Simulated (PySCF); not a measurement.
**Spin-rotation constants: `F[PH+](F)Br`, [BrF$_{2}$HP]+, charge +1**

Cartesian coordinates in Å; atom numbers follow the order of the lines, from 1:
```xyz
5

F    -0.627    1.240   -0.682
P    -0.077    0.001    0.044
F    -0.655   -1.210   -0.708
Br    1.999   -0.022   -0.005
H    -0.631   -0.007    1.334
```

Total charge +1.

The calculation used GIAO B97-2/pcSseg-2 magnetisability, rotational g tensor and spin-rotation constants, non-relativistic, gas phase (PySCF). Geometry: PBE0-D3(BJ)/def2-SVP.

The calculation is non-relativistic, which matters for the atoms heavier than Zn. For an ion the centre-of-mass motion in the field is neglected.

**Question.** Give the nuclear spin-rotation constants along the inertial axes (H = +C I·J) beside the isotropic shieldings.

**Answer.** Rotational constants 7.5394, 2.1626, 1.7999 GHz.
```tsv
atom	isotope	Caa (kHz)	Cbb (kHz)	Ccc (kHz)	mean (kHz)	σ (ppm)
F1	19F	10.511	2.554	3.052	5.372	218.5
P2	31P	12.433	4.027	3.684	6.715	202.7
F3	19F	10.511	2.554	3.052	5.372	218.5
Br4	79Br	6.194	4.788	4.215	5.066	1946.5
H5	1H	-0.807	-0.241	0.103	-0.315	22.3
```
For the geometry as given, no vibrational averaging.

Time and hardware: the PySCF run behind this (5 atoms in its input) took 11 s of wall time on one thread of AMD EPYC 9R45, with a peak memory of 0.79 GiB. The host was shared, so the time is rough.
